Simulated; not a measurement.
Results at the PBE0-D4/def2-TZVP geometry: HOMO energy (ωB97M-V/def2-TZVPP) -9.31 eV; LUMO energy (PBE0/def2-TZVPP) -0.16 eV; size of the dipole moment (PBE/def2-TZVPP) 2.34 D.

Each molecule was computed in one conformer, which needn't be the lowest.

Which molecule gave them?
A. `C/C(Cl)=C\O`
B. `C=[C]([GaH2])[GaH][F]`
C. `ClC1CCO1`
D. `C=C(O)CCl`

D. The others give `ClC1CCO1`: -10.34, 0.86, 2.78; `C/C(Cl)=C\O`: -8.63, 0.57, 2.11; `C=[C]([GaH2])[GaH][F]`: -9.65, -2.25, 1.78.

Wall times of runs on species here: PBE0-D4/def2-TZVP vibrational analysis (4 runs), 59 s to 2.6 min each. They ran on 2 to 4 threads of various AMD EPYC and Intel Xeon processors, plus one NVIDIA H100 GPU for one of the runs. Shared hosts and GPUs; development build.
